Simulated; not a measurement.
Reactions of `[BH2][GeH2][CH3]`.

Gas-phase electronic energies from the program, PBE0-D4/def2-TZVP geometries. CCSD(T)/CBS is the MP2 limit (def2-TZVPP, def2-QZVPP) plus CCSD(T) − MP2 in def2-TZVPP, frozen cores. This one scheme is used for every species. DFT in def2-TZVPP. Elements past krypton have def2 core potentials. For Ge, W outer-core shells are correlated without core-valence functions, which leaves a few kJ/mol of doubt a bond. Scalar relativity is left out up to krypton. Each species was taken in one conformer, which may not be the lowest.

```tsv
reaction	ωB97X-V (eV)	HF/CBS(def2) (eV)	PBE0-D4 (eV)	CCSD(T)/CBS(def2) (eV)
`[BH2][GeH2][CH3]` + `C#CF` → `[CH3][GeH2][C]#CF` + BH₃	-0.39	-0.52	-0.32	-0.37
`[BH2][GeH2][CH3]` + `[CH3][W](=[O])(=[O])[OH]` → `[BH2][GeH2][OH]` + `[CH3][W]([CH3])(=[O])=[O]`	0.93	0.86	0.93	0.91
`[BH2][GeH2][CH3]` + `CC=N` → `BN=CC` + `[CH3][GeH3]`	-1.41	-1.33	-1.51	-1.37
`[BH2][GeH2][CH3]` + `[F][Al]([SiH3])[Cl]` → `[BH2][GeH2][F]` + `[CH3][Al]([SiH3])[Cl]`	1.11	1.10	1.11	1.23
`[BH2][GeH2][CH3]` + `O=C(O)[CH2][GeH3]` → `[CH3][GeH2][C](=O)O` + `B[CH2][GeH3]`	-0.31	-0.21	-0.32	-0.33
```

Largest T1 diagnostic: 0.023, for `[CH3][W]([CH3])(=[O])=[O]`.

Wall-clock times of runs on species here (4 to 11 atoms): PBE0-D4/def2-TZVPP single point (16 runs), 0.45 to 6.5 s each; PBE0-D4/def2-TZVP vibrational analysis (14 runs), 3.5 s to 2.8 min each. They ran on 2 to 4 threads of various AMD EPYC, Arm Neoverse and Intel Xeon processors (where recorded). Some hosts were shared with other jobs. The program was a development build.
